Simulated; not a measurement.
Start from `O=CB(O)O` and change one atom or group to get `OB(O)CF`.

PBE0-D4/def2-TZVP geometries, multiplicity 1. Each molecule was computed in one conformer, which needn't be the lowest.

| property | `O=CB(O)O` |
| --- | --- |
| HOMO energy (PBE0/def2-TZVPP) / eV | -7.46 |
| ideal-gas entropy at 298 K and 1 bar (rigid rotor, harmonic PBE0-D4/def2-TZVP) / J/(mol·K) | 305 |
| HOMO–LUMO gap (PBE/def2-TZVPP) / eV | 2.75 |
| LUMO energy (ωB97M-V/def2-TZVPP) / eV | 0.34 |
| zero-point energy (PBE0-D4/def2-TZVP) / kJ/mol | 140.3 |
| LUMO energy (PBE/def2-TZVPP) / eV | -3.09 |

(1) Give the same properties after the change, and the shifts. (Estimate.)

Results:

(1) Computed: 
| property | `OB(O)CF` | shift |
| --- | --- | --- |
| HOMO energy (PBE0/def2-TZVPP) / eV | -8.84 | -1.38 |
| ideal-gas entropy at 298 K and 1 bar (rigid rotor, harmonic PBE0-D4/def2-TZVP) / J/(mol·K) | 316 | 11 |
| HOMO–LUMO gap (PBE/def2-TZVPP) / eV | 6.40 | 3.65 |
| LUMO energy (ωB97M-V/def2-TZVPP) / eV | 1.51 | 1.17 |
| zero-point energy (PBE0-D4/def2-TZVP) / kJ/mol | 168.1 | 27.8 |
| LUMO energy (PBE/def2-TZVPP) / eV | -0.71 | 2.38 |

With PBE0 the HOMO falls by 1.38 eV and the LUMO rises by 2.13 eV, so the gap widens by about 3.51 eV. PBE moves the HOMO by -1.26 eV and ωB97M-V by -1.39 eV. The zero-point energy changes by 27.8 kJ/mol with +3 modes.

Positive LUMOs are unbound, so they and the gaps depend on the basis.

Wall-clock times of runs on species here (8 to 9 atoms): PBE0-D4/def2-TZVPP single point (2 runs), 1.8 to 3.3 s each; B97M-V/def2-TZVPP single point (2 runs), 4.3 to 12 s each; PBE0-D4/def2-TZVP relaxation (2 runs), 15 to 29 s each; PBE0-D4/def2-TZVP vibrational analysis (2 runs), 63 s to 2.3 min each. They ran on 2 threads of Arm Neoverse V1 or Intel Xeon 6975P-C. The hosts were shared, and the program was a development build.
